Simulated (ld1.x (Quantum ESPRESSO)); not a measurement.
# PBEsol TM dataset for americium, scalar-relativistic all-electron reference.

ld1.x (Quantum ESPRESSO) 7.5 was run on this input:

```
&input
   title='Am', zed=95., rel=1, dft='PBESOL', iswitch=3,
   config='[Rn] 5f6 6d0 7s0 7p0',
   nld=3, rlderiv=3.50, eminld=-8.0, emaxld=5.0, deld=0.04
 /
 &inputp
   pseudotype=2, tm=.true., lloc=1,
   nlcc=.true., new_core_ps=.true., rcore=2.25,
   file_pseudopw='Am.UPF', file_wfcaegen='ae.wfc', file_wfcncgen='nc.wfc', file_beta='beta', file_chi='chi'
 /
3
6S  1  0   2.00   0.00  2.15  2.15  0.0
6D  3  2   0.00   0.00  3.20  3.20  0.0
6P  2  1   6.00   0.00  2.75  2.75  0.0
 &test
   configts(1)='6s2 6p6 6d0 7s0 7p0'
 /
```

Command:

```bash
ld1.x < Am.in > Am.out
```

Output (shortened: banner, matrices, multipoles, cross overlaps and the repeated all-electron block are left out):

```
Program LD1 v.7.5
     --------------------------- All-electron run ----------------------------

     Am
     scalar relativistic calculation

     atomic number is 95.00
     dft =PBESOL   lsd =0 sic =0 latt =0  beta=0.20 tr2=1.0E-14
     Exchange-correlation= PBESOL
                           (   1   4  10   8   0   0   0)
     mesh =1293 r(mesh) =  99.09937 a.u. xmin = -7.00 dx = 0.01250
     1 Ry =  13.60569312 eV, c = 137.03599908

     n l     nl                  e(Ry)          e(Ha)          e(eV)
     1 0     1S 1( 2.00)     -9235.0696     -4617.5348   -125649.5228
     2 0     2S 1( 2.00)     -1749.8026      -874.9013    -23807.2772
     2 1     2P 1( 6.00)     -1435.6991      -717.8496    -19533.6815
     3 0     3S 1( 2.00)      -447.8358      -223.9179     -6093.1160
     3 1     3P 1( 6.00)      -361.3974      -180.6987     -4917.0617
     4 0     4S 1( 2.00)      -117.7103       -58.8552     -1601.5308
     4 1     4P 1( 6.00)       -89.5354       -44.7677     -1218.1916
     3 2     3D 1(10.00)      -290.4738      -145.2369     -3952.0970
     5 0     5S 1( 2.00)       -28.0473       -14.0236      -381.6025
     5 1     5P 1( 6.00)       -19.1859        -9.5930      -261.0375
     4 2     4D 1(10.00)       -62.5906       -31.2953      -851.5891
     6 0     6S 1( 2.00)        -5.7209        -2.8605       -77.8370
     5 2     5D 1(10.00)       -10.2381        -5.1191      -139.2965
     4 3     4F 1(14.00)       -34.4899       -17.2449      -469.2589
     6 1     6P 1( 6.00)        -3.5843        -1.7921       -48.7664
     5 3     5F 1( 6.00)        -2.1743        -1.0871       -29.5823
     6 2     6D 1( 0.00)        -1.6843        -0.8421       -22.9158
     7 0     7S 1( 0.00)        -1.6744        -0.8372       -22.7818
     7 1     7P 1( 0.00)        -1.1979        -0.5989       -16.2980

     final scf error:  6.4E-15 reached in  44 iterations

     Etot =  -60763.303557 Ry,  -30381.651778 Ha, -826726.861332 eV

     Ekin =   72614.948655 Ry,   36307.474328 Ha,  987976.707545 eV
     Encl = -154715.814252 Ry,  -77357.907126 Ha,-2105015.889985 eV
     Eh   =   22322.423780 Ry,   11161.211890 Ha,  303712.047714 eV
     Exc  =    -984.861740 Ry,    -492.430870 Ha,  -13399.726607 eV

     normalization and overlap integrals

     s(1S/1S) =  1.000000  <r> =   0.0130  <r2> =    0.0002  r(max) =   0.0076
     s(2S/2S) =  1.000000  <r> =   0.0545  <r2> =    0.0035  r(max) =   0.0460
     s(2P/2P) =  1.000000  <r> =   0.0513  <r2> =    0.0032  r(max) =   0.0396
     s(3S/3S) =  1.000000  <r> =   0.1408  <r2> =    0.0227  r(max) =   0.1298
     s(3P/3P) =  1.000000  <r> =   0.1459  <r2> =    0.0247  r(max) =   0.1331
     s(4S/4S) =  1.000000  <r> =   0.3039  <r2> =    0.1042  r(max) =   0.2890
     s(4P/4P) =  1.000000  <r> =   0.3289  <r2> =    0.1228  r(max) =   0.3115
     s(3D/3D) =  1.000000  <r> =   0.1329  <r2> =    0.0206  r(max) =   0.1090
     s(5S/5S) =  1.000000  <r> =   0.6254  <r2> =    0.4371  r(max) =   0.5967
     s(5P/5P) =  1.000000  <r> =   0.7061  <r2> =    0.5593  r(max) =   0.6677
     s(4D/4D) =  1.000000  <r> =   0.3406  <r2> =    0.1334  r(max) =   0.3154
     s(6S/6S) =  1.000000  <r> =   1.3676  <r2> =    2.0865  r(max) =   1.2632
     s(5D/5D) =  1.000000  <r> =   0.8225  <r2> =    0.7680  r(max) =   0.7472
     s(4F/4F) =  1.000000  <r> =   0.3338  <r2> =    0.1300  r(max) =   0.2715
     s(6P/6P) =  1.000000  <r> =   1.6789  <r2> =    3.1572  r(max) =   1.5047
     s(5F/5F) =  1.000000  <r> =   1.2423  <r2> =    1.8663  r(max) =   0.9475
     s(6D/6D) =  1.000000  <r> =   2.4228  <r2> =    6.6516  r(max) =   2.0826
     s(7S/7S) =  1.000000  <r> =   3.1214  <r2> =   10.8077  r(max) =   2.8824
     s(7P/7P) =  1.000000  <r> =   3.8849  <r2> =   16.7510  r(max) =   3.6097

     ------------------------ End of All-electron run ------------------------

     --------------------- Generating NC pseudopotential ---------------------

      Generating local pot.: lloc=1, matching radius rcloc =   2.7500

      Computing core charge for nlcc:

       r > 2.27 : true rho core
      Core charge pseudized with two Bessel functions
      Integrated core pseudo-charge :   4.26

      Wfc   6S  rcut= 2.162  Using Troullier-Martins method

      Wfc   6D  rcut= 3.226  Using Troullier-Martins method

     ------------------- End of pseudopotential generation -------------------

     Computing logarithmic derivative in   3.49870

       Warning: n=1, l=0 expected 0 nodes, found 1
       Setting wfc to zero for this iteration
       (This warning will only be printed once per wavefunction)

     Message from routine run_pseudo:
     Warning: convergence not achieved

       Warning: n=2, l=0 expected 1 nodes, found 2
       Setting wfc to zero for this iteration
       (This warning will only be printed once per wavefunction)

       Warning: n=3, l=1 expected 1 nodes, found 0
       Setting wfc to zero for this iteration
       (This warning will only be printed once per wavefunction)

     Computing logarithmic derivative in   3.49870
     Computing the partial wave expansion
     R is outside the sphere for l=    0 j= 0.00
       no projector for channel:   1
     R is outside the sphere for l=    2 j= 0.00

     ---------------------- Testing the pseudopotential ----------------------

     Am
     scalar relativistic calculation

     atomic number is 95.00   valence charge is 11.00
     dft =PBESOL   lsd =0 sic =0 latt =0  beta=0.20 tr2=1.0E-14
     mesh =1293 r(mesh) =  99.09937 xmin = -7.00 dx = 0.01250

     n l     nl             e AE (Ry)        e PS (Ry)    De AE-PS (Ry)
     1 0     6S   1( 2.00)       -5.72091       -5.72091       -0.00000
     2 1     6P   1( 6.00)       -3.58427       -3.58427       -0.00000
     3 2     6D   1( 0.00)       -1.68428       -1.68428        0.00000
     2 0     7S   1( 0.00)       -1.67443       -2.12976        0.45533  !
     3 1     7P   1( 0.00)       -1.19788       -1.19788        0.00000

     eps = 7.0E-13  iter =201

     Etot =  -60763.303557 Ry,  -30381.651778 Ha, -826726.861332 eV
     Etotps =   -71.672487 Ry,     -35.836244 Ha,    -975.153869 eV

     Ekin =      14.773958 Ry,       7.386979 Ha,     201.009941 eV
     Encl =    -108.605731 Ry,     -54.302866 Ha,   -1477.656251 eV
     Ehrt =      36.470527 Ry,      18.235263 Ha,     496.206793 eV
     Ecxc =     -13.080697 Ry,      -6.540349 Ha,    -177.971951 eV
     (Ecc =      -3.589528 Ry,      -1.794764 Ha,     -48.838013 eV)
     Epseu=      -1.230544 Ry,      -0.615272 Ha,     -16.742401 eV

     ---------------------- End of pseudopotential test ----------------------
```

Note: ghost state, extra bound levels that the all-electron valence spectrum of the same l lacks: p at -17.0 eV. A true bound ghost makes a file unfit for plane-wave use.

Generation and configuration tests took about 3.3 s on one core of a shared server CPU.

Transferability test of the new file with ld1.x, input:

```
&input
   title='Am', zed=95., rel=1, dft='PBESOL', iswitch=2,
   config='[Rn] 5f6 6d0 7s0 7p0'
 /
 &test
   file_pseudo='Am.UPF', nconf=8,
   configts(1)='6s2 6p6 6d0 7s0 7p0',
   configts(2)='6s2 6p6 6d1 7s2 7p0',
   configts(3)='6s2 6p6 6d1 7s1 7p0',
   configts(4)='6s2 6p6 6d1 7s0 7p0',
   configts(5)='6s2 6p6 6d1.5 7s1.5 7p0',
   configts(6)='6s2 6p6 6d1 7s1 7p1',
   configts(7)='6s2 6p6 6d2 7s1 7p0',
   configts(8)='6s2 6p6 6d2 7s0 7p0'
 /
```

```bash
ld1.x < Am.test.in > Am.test.out
```

Pseudopotential blocks of its output, shortened (energy terms left out; the distinct warnings before each block abridged to one line each):

```
     Warning: n=1, l=0 expected 0 nodes, found 1
     Warning: n=2, l=0 expected 1 nodes, found 2
     Warning: n=3, l=1 expected 1 nodes, found 0
     ---------------------- Testing the pseudopotential ----------------------

     n l     nl             e AE (Ry)        e PS (Ry)    De AE-PS (Ry)
     1 0     6S   1( 2.00)       -5.72091       -5.72091       -0.00000
     2 1     6P   1( 6.00)       -3.58427       -3.58427       -0.00000
     3 2     6D   1( 0.00)       -1.68428       -1.68428        0.00000
     2 0     7S   1( 0.00)       -1.67443       -2.12976        0.45533  !
     3 1     7P   1( 0.00)       -1.19788       -1.19788        0.00000

     eps = 6.0E-15  iter =169

     Etot =  -60763.303557 Ry,  -30381.651778 Ha, -826726.861333 eV
     Etotps =   -71.672487 Ry,     -35.836244 Ha,    -975.153869 eV

     ---------------------- End of pseudopotential test ----------------------

          ---------------------- Testing the pseudopotential ----------------------

     n l     nl             e AE (Ry)        e PS (Ry)    De AE-PS (Ry)
     1 0     6S   1( 2.00)       -3.97542       -3.69651       -0.27891  !
     2 1     6P   1( 6.00)       -1.86381       -1.64695       -0.21686  !
     3 2     6D   1( 1.00)       -0.15615       -0.06305       -0.09310  !
     2 0     7S   1( 2.00)       -0.32938       -0.42790        0.09852  !
     3 1     7P   1( 0.00)       -0.08013       -0.08013        0.00000

     eps = 8.8E-15  iter =105

     Etot =  -60766.118081 Ry,  -30383.059040 Ha, -826765.154881 eV
     Etotps =   -74.868795 Ry,     -37.434398 Ha,   -1018.641851 eV
     dEtot_ae =      -2.814524 Ry
     dEtot_ps =      -3.196308 Ry,   Delta E=       0.381784 Ry

     ---------------------- End of pseudopotential test ----------------------

          ---------------------- Testing the pseudopotential ----------------------

     n l     nl             e AE (Ry)        e PS (Ry)    De AE-PS (Ry)
     1 0     6S   1( 2.00)       -4.44410       -4.25161       -0.19249  !
     2 1     6P   1( 6.00)       -2.33192       -2.18037       -0.15155  !
     3 2     6D   1( 1.00)       -0.58090       -0.50041       -0.08049  !
     2 0     7S   1( 1.00)       -0.71816       -0.89727        0.17911  !
     3 1     7P   1( 0.00)       -0.39715       -0.39715        0.00000

     eps = 5.3E-15  iter =135

     Etot =  -60765.598444 Ry,  -30382.799222 Ha, -826758.084863 eV
     Etotps =   -74.217570 Ry,     -37.108785 Ha,   -1009.781483 eV
     dEtot_ae =      -2.294887 Ry
     dEtot_ps =      -2.545083 Ry,   Delta E=       0.250195 Ry

     ---------------------- End of pseudopotential test ----------------------

          ---------------------- Testing the pseudopotential ----------------------

     n l     nl             e AE (Ry)        e PS (Ry)    De AE-PS (Ry)
     1 0     6S   1( 2.00)       -4.98529       -4.96265       -0.02264  !
     2 1     6P   1( 6.00)       -2.86927       -2.85030       -0.01897  !
     3 2     6D   1( 1.00)       -1.06237       -1.05228       -0.01009  !
     2 0     7S   1( 0.00)       -1.14330       -1.48630        0.34299  !
     3 1     7P   1( 0.00)       -0.75414       -0.75414        0.00000

     eps = 6.5E-15  iter = 19

     Etot =  -60764.670943 Ry,  -30382.335472 Ha, -826745.465575 eV
     Etotps =   -73.034646 Ry,     -36.517323 Ha,    -993.686985 eV
     dEtot_ae =      -1.367387 Ry
     dEtot_ps =      -1.362159 Ry,   Delta E=      -0.005228 Ry

     ---------------------- End of pseudopotential test ----------------------

          ---------------------- Testing the pseudopotential ----------------------

     n l     nl             e AE (Ry)        e PS (Ry)    De AE-PS (Ry)
     1 0     6S   1( 2.00)       -3.94326       -3.72978       -0.21347  !
     2 1     6P   1( 6.00)       -1.83450       -1.67093       -0.16357  !
     3 2     6D   1( 1.50)       -0.13987       -0.07401       -0.06587  !
     2 0     7S   1( 1.50)       -0.31810       -0.44745        0.12935  !
     3 1     7P   1( 0.00)       -0.07661       -0.07661        0.00000

     eps = 9.3E-15  iter =165

     Etot =  -60766.030288 Ry,  -30383.015144 Ha, -826763.960396 eV
     Etotps =   -74.684264 Ry,     -37.342132 Ha,   -1016.131179 eV
     dEtot_ae =      -2.726731 Ry
     dEtot_ps =      -3.011777 Ry,   Delta E=       0.285046 Ry

     ---------------------- End of pseudopotential test ----------------------

          BEWARE! Errors in PS-KS equations
     ---------------------- Testing the pseudopotential ----------------------

     n l     nl             e AE (Ry)        e PS (Ry)    De AE-PS (Ry)
     1 0     6S   1( 2.00)       -4.09027       -4.25161        0.16134  !
     2 1     6P   1( 6.00)       -1.97739       -2.18037        0.20298  !
     3 2     6D   1( 1.00)       -0.24219       -0.50041        0.25822  !
     2 0     7S   1( 1.00)       -0.39838       -0.89727        0.49889  !
     3 1     7P   1( 1.00)       -0.13299       -0.13299        0.00000

     eps = 7.0E-15  iter = 68

     Etot =  -60765.860800 Ry,  -30382.930400 Ha, -826761.654394 eV
     Etotps =   -74.350560 Ry,     -37.175280 Ha,   -1011.590898 eV
     dEtot_ae =      -2.557243 Ry
     dEtot_ps =      -2.678072 Ry,   Delta E=       0.120829 Ry

     ---------------------- End of pseudopotential test ----------------------

          ---------------------- Testing the pseudopotential ----------------------

     n l     nl             e AE (Ry)        e PS (Ry)    De AE-PS (Ry)
     1 0     6S   1( 2.00)       -3.91536       -3.76455       -0.15081  !
     2 1     6P   1( 6.00)       -1.80914       -1.69541       -0.11373  !
     3 2     6D   1( 2.00)       -0.12632       -0.08451       -0.04181  !
     2 0     7S   1( 1.00)       -0.30865       -0.46770        0.15906  !
     3 1     7P   1( 0.00)       -0.07429       -0.07429        0.00000

     eps = 9.2E-15  iter = 24

     Etot =  -60765.940223 Ry,  -30382.970111 Ha, -826762.735003 eV
     Etotps =   -74.495158 Ry,     -37.247579 Ha,   -1013.558256 eV
     dEtot_ae =      -2.636666 Ry
     dEtot_ps =      -2.822670 Ry,   Delta E=       0.186004 Ry

     ---------------------- End of pseudopotential test ----------------------

          ---------------------- Testing the pseudopotential ----------------------

     n l     nl             e AE (Ry)        e PS (Ry)    De AE-PS (Ry)
     1 0     6S   1( 2.00)       -4.34892       -4.31426       -0.03466  !
     2 1     6P   1( 6.00)       -2.24431       -2.21653       -0.02778  !
     3 2     6D   1( 2.00)       -0.52130       -0.51033       -0.01097  !
     2 0     7S   1( 0.00)       -0.67237       -0.87408        0.20171  !
     3 1     7P   1( 0.00)       -0.36776       -0.36776        0.00000

     eps = 9.8E-15  iter = 40

     Etot =  -60765.454301 Ry,  -30382.727151 Ha, -826756.123705 eV
     Etotps =   -73.806906 Ry,     -36.903453 Ha,   -1004.194114 eV
     dEtot_ae =      -2.150745 Ry
     dEtot_ps =      -2.134419 Ry,   Delta E=      -0.016326 Ry

     ---------------------- End of pseudopotential test ----------------------
```
